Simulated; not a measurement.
Values are calculated unless marked as measured or tabulated.
All-electron atom: Lv in [Rn] 5f14 6d10 7s2 7p4 (a chosen configuration; the ground configuration is not known).

Code: a radial shooting solver on a logarithmic mesh with Libxc functionals. Model: Dirac Kohn-Sham, relativistic LDA (MacDonald-Vosko exchange, VWN5 correlation), spin-unpolarised, spherical densities, finite nucleus; open shells are shared between the two j in proportion to 2j + 1; Fermi nuclear charge, rms radius 6.12 fm.

Energy parts (Ry):
| part | energy |
|---|---|
| total | -104075.1963 |
| kinetic | 154048.2520 |
| electron-nucleus | -293619.1583 |
| Hartree | 36602.6454 |
| exchange-correlation | -1106.9354 |

Orbitals (lengths in bohr, moments of r in powers of bohr; r(max) is where P^2 peaks):
1s1/2: occ. 2; eigenvalue (Ry) -15359.66; r(max) 0.004810; <r^2> 0.0001254; small-component weight 2.24e-01
2s1/2: occ. 2; eigenvalue (Ry) -3178.158; r(max) 0.03246; <r^2> 0.001767; small-component weight 5.58e-02
2p1/2: occ. 2; eigenvalue (Ry) -3107.792; r(max) 0.02056; <r^2> 0.001114; small-component weight 5.67e-02
2p3/2: occ. 4; eigenvalue (Ry) -2149.802; r(max) 0.03328; <r^2> 0.002258; small-component weight 4.16e-02
3s1/2: occ. 2; eigenvalue (Ry) -860.2068; r(max) 0.09405; <r^2> 0.01177; small-component weight 1.97e-02
3p1/2: occ. 2; eigenvalue (Ry) -823.8841; r(max) 0.08501; <r^2> 0.01017; small-component weight 1.98e-02
3p3/2: occ. 4; eigenvalue (Ry) -590.3111; r(max) 0.1095; <r^2> 0.01613; small-component weight 1.53e-02
3d3/2: occ. 4; eigenvalue (Ry) -531.8465; r(max) 0.08240; <r^2> 0.01173; small-component weight 1.52e-02
3d5/2: occ. 6; eigenvalue (Ry) -493.5259; r(max) 0.08827; <r^2> 0.01322; small-component weight 1.43e-02
4s1/2: occ. 2; eigenvalue (Ry) -250.7022; r(max) 0.2085; <r^2> 0.05286; small-component weight 7.75e-03
4p1/2: occ. 2; eigenvalue (Ry) -232.3667; r(max) 0.2022; <r^2> 0.05084; small-component weight 7.71e-03
4p3/2: occ. 4; eigenvalue (Ry) -164.9185; r(max) 0.2468; <r^2> 0.07456; small-component weight 5.96e-03
4d3/2: occ. 4; eigenvalue (Ry) -136.1071; r(max) 0.2325; <r^2> 0.07015; small-component weight 5.73e-03
4d5/2: occ. 6; eigenvalue (Ry) -125.5853; r(max) 0.2437; <r^2> 0.07674; small-component weight 5.39e-03
4f5/2: occ. 6; eigenvalue (Ry) -87.65800; r(max) 0.1977; <r^2> 0.06474; small-component weight 5.04e-03
4f7/2: occ. 8; eigenvalue (Ry) -84.50988; r(max) 0.2024; <r^2> 0.06760; small-component weight 4.89e-03
5s1/2: occ. 2; eigenvalue (Ry) -67.83719; r(max) 0.4131; <r^2> 0.2013; small-component weight 3.02e-03
5p1/2: occ. 2; eigenvalue (Ry) -59.38973; r(max) 0.4149; <r^2> 0.2067; small-component weight 2.92e-03
5p3/2: occ. 4; eigenvalue (Ry) -39.46139; r(max) 0.4974; <r^2> 0.2987; small-component weight 2.19e-03
5d3/2: occ. 4; eigenvalue (Ry) -27.08611; r(max) 0.5104; <r^2> 0.3307; small-component weight 1.95e-03
5d5/2: occ. 6; eigenvalue (Ry) -24.32126; r(max) 0.5329; <r^2> 0.3618; small-component weight 1.81e-03
5f5/2: occ. 6; eigenvalue (Ry) -9.47329; r(max) 0.5621; <r^2> 0.4654; small-component weight 1.38e-03
5f7/2: occ. 8; eigenvalue (Ry) -8.84627; r(max) 0.5739; <r^2> 0.4873; small-component weight 1.33e-03
6s1/2: occ. 2; eigenvalue (Ry) -13.76956; r(max) 0.8061; <r^2> 0.7996; small-component weight 9.53e-04
6p1/2: occ. 2; eigenvalue (Ry) -10.54224; r(max) 0.8387; <r^2> 0.8919; small-component weight 8.59e-04
6p3/2: occ. 4; eigenvalue (Ry) -5.98823; r(max) 1.025; <r^2> 1.376; small-component weight 5.74e-04
6d3/2: occ. 4; eigenvalue (Ry) -2.15952; r(max) 1.182; <r^2> 2.105; small-component weight 3.80e-04
6d5/2: occ. 6; eigenvalue (Ry) -1.74892; r(max) 1.250; <r^2> 2.412; small-component weight 3.33e-04
7s1/2: occ. 2; eigenvalue (Ry) -1.54498; r(max) 1.755; <r^2> 4.394; small-component weight 1.81e-04
7p1/2: occ. 1.33333; eigenvalue (Ry) -0.77993; r(max) 1.991; <r^2> 6.287; small-component weight 1.25e-04
7p3/2: occ. 2.66667; eigenvalue (Ry) -0.31389; r(max) 2.713; <r^2> 12.86; small-component weight 5.73e-05

The highest occupied level is 7p3/2 at -4.271 eV. Summed over all electrons, <r^2> = 97.85 bohr^2, which gives a Langevin (diamagnetic) susceptibility term of -77.5 x 10^-6 cm^3/mol. The density falls to 0.001 e/bohr^3 at r = 4.93 bohr.

Time and hardware: the run behind this took 0.19 s of wall time on one thread (processor not recorded).
